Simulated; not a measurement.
Sg2+, configuration [Rn] 5f14 6d2 7s1 7d1 (not the ground configuration). All-electron calculation, Dirac Kohn-Sham, BLYP, spin-unpolarised, spherical densities, point nucleus; open shells are shared between the two j in proportion to 2j + 1. Program: a radial shooting solver on a logarithmic mesh with Libxc functionals.

Unscreened Slater integrals over Kohn-Sham orbitals (cm^-1). Large and small components are both included.

| integral | value |
|---|---|
| F0(7d5/2,7d5/2) | 37524 |
| F2(7d5/2,7d5/2) | 20456 |
| F4(7d5/2,7d5/2) | 14021 |
| F0(7d5/2,7d3/2) | 38144 |
| F2(7d5/2,7d3/2) | 20767 |
| G2(7d5/2,7d3/2) | 20685 |
| G4(7d5/2,7d3/2) | 14175 |
| F0(7d5/2,6d5/2) | 47347 |
| F2(7d5/2,6d5/2) | 12226 |
| F4(7d5/2,6d5/2) | 5707.2 |
| G0(7d5/2,6d5/2) | 2837.8 |
| G2(7d5/2,6d5/2) | 3824.0 |
| G4(7d5/2,6d5/2) | 3192.0 |
| F0(7d5/2,7s1/2) | 45797 |
| G2(7d5/2,7s1/2) | 3871.1 |
| F0(7d3/2,7d3/2) | 38813 |
| F2(7d3/2,7d3/2) | 21181 |
| F0(7d3/2,6d5/2) | 48703 |
| F2(7d3/2,6d5/2) | 12926 |
| G2(7d3/2,6d5/2) | 3829.7 |
| G4(7d3/2,6d5/2) | 3241.0 |
| F0(7d3/2,7s1/2) | 47125 |
| G2(7d3/2,7s1/2) | 4908.8 |
| F0(6d5/2,6d5/2) | 97862 |
| F2(6d5/2,6d5/2) | 52430 |
| F4(6d5/2,6d5/2) | 35077 |
| F0(6d5/2,7s1/2) | 84444 |
| G2(6d5/2,7s1/2) | 32840 |
| F0(7s1/2,7s1/2) | 76931 |

The calculation behind this took 0.24 s of wall time on one thread (processor not recorded).
